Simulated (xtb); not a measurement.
C₂H (SMILES [C]#C), doublet, from a rough starting geometry.

Input for xtb:
```
$ xtb mol.xyz --gfn 2 --uhf 1 --opt vtight --json

# file mol.xyz
3

C      0.02304103     0.03865781    -0.01725767
C     -0.00244331     0.00843475     1.12867310
H      0.01166847     0.01431546    -1.10914002
```

Q: Give the dipole moment at the level GFN2-xTB in xtb.

A: 1.03 D

Q: What total energy at the end of the optimisation does GFN2-xTB give?

A: -4.5779 Eh
